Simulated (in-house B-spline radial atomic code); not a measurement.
**Ionising Db IX (Db8+) with different functionals**

Computed with a radial B-spline atomic code at the basis-set limit: scalar-relativistic (spin-free X2C) Hamiltonian, Fermi nucleus of rms radius 5.95995 fm, spin-polarised at highest spin, spherical fractional occupations for the functionals, the average over the highest-spin determinants for Hartree-Fock. The ionisation energy is the difference of two self-consistent energies, [Rn] 5f11 → [Rn] 5f10, without Breit or QED terms; ε is the level of the shell that loses the electron (its least bound occupied spin orbital). There is no spin-orbit coupling in this Hamiltonian.

Hybrids are left out here: with spherical fractional occupations of an open shell their exact exchange keeps a self-interaction that integer-occupation calculations don't have.

| method | rung | ΔSCF (eV) | -ε(5f) (eV) |
| --- | --- | --- | --- |
| Hartree-Fock | Hartree-Fock | 148.26 | 151.13 |
| LDA VWN5 | LDA | 151.51 | 140.12 |
| LDA PW92 | LDA | 151.50 | 140.11 |
| LDA exchange-only | LDA | 149.22 | 137.87 |
| PBE | GGA | 151.17 | 139.80 |
| PBEsol | GGA | 151.23 | 139.85 |
| BLYP | GGA | 150.82 | 139.45 |
| RPBE | GGA | 151.13 | 139.75 |
| PW91 | GGA | 151.27 | 139.89 |
| BP86 | GGA | 151.29 | 139.90 |
| AM05 | GGA | 151.31 | 139.92 |
| OLYP | GGA | 151.98 | 140.58 |
| TPSS | meta-GGA | 151.02 | 139.66 |
| SCAN | meta-GGA | 150.98 | 139.68 |
| r2SCAN | meta-GGA | 151.10 | 139.83 |
| M06-L | meta-GGA | 151.13 | 139.84 |
| revTPSS | meta-GGA | 151.07 | 139.71 |

Problem. How do they compare with the NIST value?

Solution. NIST lists 145 eV ± 2.2 (tabulated theory, ground level to ground level). Errors run from +3.16 to +6.88 eV. The correlated functionals all miss on the same side by more than they spread, so the cause is common to them (spin-orbit coupling, Breit-QED terms, multiplet and fine-structure energies, or a listed next ion that isn't the cheapest removal here) and closeness doesn't rank the functionals. Hartree-Fock also lacks correlation.

Cost: 17 timed runs behind this took 0.35 to 1.7 s of wall time each (median 0.41 s), on one thread (processor not recorded).
